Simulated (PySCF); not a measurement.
Theoretical values (PySCF): shielding tensors at PBE0/pcSseg-1 (GIAO), GFN2-xTB structure. One computed conformer, in vacuum, fast rotation and ring inversion assumed for equivalent nuclei, no relativistic terms.

References, each an isolated molecule treated in the same way: 1H, 13C vs TMS. Shifts are as computed. Against solution values, carbons near 30 ppm lie about +3 ppm off and those near 130 ppm about +5 ppm. Of 1211 compounds with measured shifts, 218 miss one by over three times the rms of a fit or turn the order of signals round; such compounds aren't used in these exercises.

(1) Order these molecules by the shift of their most shielded carbon, lowest δ first.
A. N#C[C@@H]1C[C@H](F)O1
B. C=NC(=C)C/C=C/C
C. C=N[C@@H]1CC[C@@H]2C[C@@H]21
D. C=C/C=N/C1CCC1
E. CC(C)=PC(F)(F)C(F)(F)F

(2) Order these molecules by the shift of their most deshielded carbon-bound hydrogen, lowest δ first.
A. CC(C)=PC(F)(F)C(F)(F)F
B. C=N[C@@H]1CC[C@@H]2C[C@@H]21
C. N#C[C@@H]1C[C@H](F)O1

(3) How many 13C and 1H signals does each give (equivalence by symmetry and fast rotation, but not about amide C–N or C=N bonds)? `N#C[C@@H]1C[C@H](F)O1`, `C=NC(=C)C/C=C/C`, `CC(C)=PC(F)(F)C(F)(F)F`, `C=N[C@@H]1CC[C@@H]2C[C@@H]21`, `C=C/C=N/C1CCC1`

Answers

(1) C (7.8 ppm, three-membered-ring carbon), D (15.6 ppm, sp3 CH2 in a ring), B (22.0 ppm, allylic methyl carbon), E (29.7 ppm, methyl carbon), A (39.5 ppm, sp3 CH2 in a ring).

(2) A (2.99 ppm, hydrogen on a methyl carbon), C (6.15 ppm, hydrogen on an sp3 CH bonded to F and O), B (7.81 ppm, hydrogen on a C=N carbon).

(3) N#C[C@@H]1C[C@H](F)O1: 4 C, 4 H; C=NC(=C)C/C=C/C: 7 C, 8 H; CC(C)=PC(F)(F)C(F)(F)F: 5 C, 2 H; C=N[C@@H]1CC[C@@H]2C[C@@H]21: 7 C, 11 H; C=C/C=N/C1CCC1: 6 C, 9 H.

Run times: 5 timed runs behind this (PBE0/pcSseg-1 NMR shielding; inputs of 11 to 19 atoms) took 12 s to 2.6 min of wall time each (median 27 s), on one thread of Arm Neoverse V2 (where recorded). Some hosts were shared with other jobs.
